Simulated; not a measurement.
Reaction (redistribution): `CC[O][Zr]([OH])([O]CC)[O]CC` + `[F][Sn]([Cl])([Cl])[Br]` → `CC[O][Zr]([Cl])([O]CC)[O]CC` + `[OH][Sn]([F])([Cl])[Br]`

Calculated with an electronic-structure code (gas phase, PBE0-D4/def2-TZVP geometries, no zero-point term in ΔE). CCSD(T)/CBS adds triple-zeta CCSD(T) − MP2 to the extrapolated MP2 energy (def2 sets, frozen cores). Functionals use def2-TZVPP. Elements past krypton have def2 core potentials. For Br, Sn, Zr outer-core shells are correlated without core-valence functions, which leaves a few kJ/mol of doubt a bond. Scalar relativity is left out up to krypton. Each species was taken in one conformer, which may not be the lowest.

Problem. Is it downhill or uphill in electronic energy at CCSD(T)/CBS, and by how much? (Estimate.)

Solution. The calculation gave: Uphill: ΔE = +3.5 kJ/mol.

Problem. What do these levels give: LDA (SPW92), PBE-D4, revPBE-D4, PBE0-D4, CAM-B3LYP-D4, B2PLYP, revPBE, BLYP, r2SCANh, r2SCAN0, BHLYP, HF/def2-SVP? (Best estimate.)

Solution. The calculation gave: LDA (SPW92) 8.1, PBE-D4 3.4, revPBE-D4 1.8, PBE0-D4 4.8, CAM-B3LYP-D4 8.1, B2PLYP 0.9, revPBE -0.7, BLYP 2.4, r2SCANh 1.5, r2SCAN0 3.1, BHLYP 6.3, HF/def2-SVP 18.5 kJ/mol.

Largest T1 diagnostic among the species: 0.015.

Leaving LDA and LC-ωPBE aside and taking each functional with its dispersion term where it has one, the values, not all of them listed here, spread over 7.9 kJ/mol, from B97M-V to BHLYP-D4. LDA lies +6.0 kJ/mol from PBE without D4. In def2-TZVPP, CCSD(T) changes the Hartree–Fock value by −5.5 kJ/mol (the triples alone add −2.7 kJ/mol) and MP2 changes it by −6.3 kJ/mol.

Wall times of runs on species here (5 to 27 atoms): revPBE-D4/def2-TZVPP single point (4 runs), 1.1 to 3.1 s each on 4 to 11 threads, plus one NVIDIA H100 GPU for 2 of the runs; CCSD(T)/def2-TZVPP single point (4 runs), 28 s to 3.5 min each on 4 to 11 threads, plus one NVIDIA H100 GPU for 2 of the runs. They ran on various AMD EPYC, Arm Neoverse and Intel Xeon processors. The hosts were shared, so the times are rough. The program was a development build.
